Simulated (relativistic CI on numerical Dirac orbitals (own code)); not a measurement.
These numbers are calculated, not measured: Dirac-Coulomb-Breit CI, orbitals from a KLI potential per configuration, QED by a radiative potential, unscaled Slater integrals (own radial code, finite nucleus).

Configuration list (outside the closed core [Ar] 3d10): 4s²4p⁶4d¹⁰4f¹³, 4s²4p⁶4d⁹4f¹⁴, 4s²4p⁶4d¹⁰4f¹²5s, 4s²4p⁶4d¹⁰4f¹¹5s², 4s²4p⁶4d¹⁰4f¹²5p, 4s²4p⁵4d¹⁰4f¹⁴, 4s²4p⁶4d¹⁰4f¹¹5s5p, 4s²4p⁶4d⁹4f¹³5s, 4s²4p⁶4d¹⁰4f¹²5d, 4s²4p⁶4d⁹4f¹²5s², 4s²4p⁶4d¹⁰4f¹¹5s5d, 4s²4p⁶4d¹⁰4f¹¹5p², 4s²4p⁶4d⁸4f¹⁴5s, 4s4p⁶4d¹⁰4f¹⁴, 4s²4p⁶4d¹⁰4f¹²5f, 4s²4p⁶4d⁹4f¹³5p, 4s²4p⁶4d⁹4f¹²5s5p, 4s²4p⁶4d¹⁰4f¹¹5p5d, 4s²4p⁶4d⁸4f¹⁴5p, 4s²4p⁶4d¹⁰4f¹²6s, 4s²4p⁶4d⁸4f¹³5s², 4s²4p⁶4d¹⁰4f¹²5g, 4s²4p⁶4d⁹4f¹²5p², 4s²4p⁶4d¹⁰4f¹¹5d², 4s²4p⁵4d¹⁰4f¹²5s², 4s²4p⁶4d⁹4f¹³5d, 4s²4p⁶4d⁸4f¹⁴5d, 4s²4p⁶4d¹⁰4f¹²6p, 4s²4p⁵4d⁹4f¹⁴5s, 4s²4p⁵4d¹⁰4f¹³5s, 4s²4p⁶4d¹⁰4f¹²6d, 4s²4p⁶4d¹⁰4f¹²7s, 4s²4p⁶4d⁹4f¹³6s, 4p⁶4d¹⁰4f¹⁴5s. Levels of other configurations are missing.

At this charge energies of transitions that change n are usually good to better than 1 %, and those within a shell (Δn = 0) to a few per cent.

Outline of the computed level scheme of Rg LIII. Lowest level of each configuration: 4s²4p⁶4d¹⁰4f¹³ ²F°7/2 at 0.000 eV; 4s²4p⁶4d¹⁰4f¹²5s ⁴H13/2 at 414.392 eV; 4s²4p⁶4d⁹4f¹⁴ ²D5/2 at 517.389 eV; 4s²4p⁶4d¹⁰4f¹²5p ⁴G°11/2 at 526.274 eV.

Some strong electric-dipole decays among the lowest 45 levels: 4s²4p⁶4d⁹4f¹⁴ ²D5/2 → 4s²4p⁶4d¹⁰4f¹³ ²F°7/2 (4.1e+12 s⁻¹); 4s²4p⁶4d⁹4f¹⁴ ²D5/2 → 4s²4p⁶4d¹⁰4f¹³ ²F°5/2 (1.6e+11 s⁻¹); 4s²4p⁶4d¹⁰4f¹²5p ²F°7/2 → 4s²4p⁶4d¹⁰4f¹²5s ⁴F9/2 (6.2e+10 s⁻¹); 4s²4p⁶4d¹⁰4f¹²5p ²H°11/2 → 4s²4p⁶4d¹⁰4f¹²5s ²I13/2 (6.2e+10 s⁻¹); 4s²4p⁶4d¹⁰4f¹²5p ⁴G°11/2 → 4s²4p⁶4d¹⁰4f¹²5s ⁴H13/2 (6.0e+10 s⁻¹); 4s²4p⁶4d¹⁰4f¹²5p ²K°13/2 → 4s²4p⁶4d¹⁰4f¹²5s ²I11/2 (5.2e+10 s⁻¹); 4s²4p⁶4d¹⁰4f¹²5p ²I°13/2 → 4s²4p⁶4d¹⁰4f¹²5s ²H11/2 (5.1e+10 s⁻¹); 4s²4p⁶4d¹⁰4f¹²5p ²G°9/2 → 4s²4p⁶4d¹⁰4f¹²5s ²F7/2 (4.9e+10 s⁻¹).

LS names give the leading component of a level, which can be under half, so a name can repeat, a term be missing and a line seem to break the LS rules.

Cost: the run behind this took 21 s of wall time on one thread (processor not recorded).
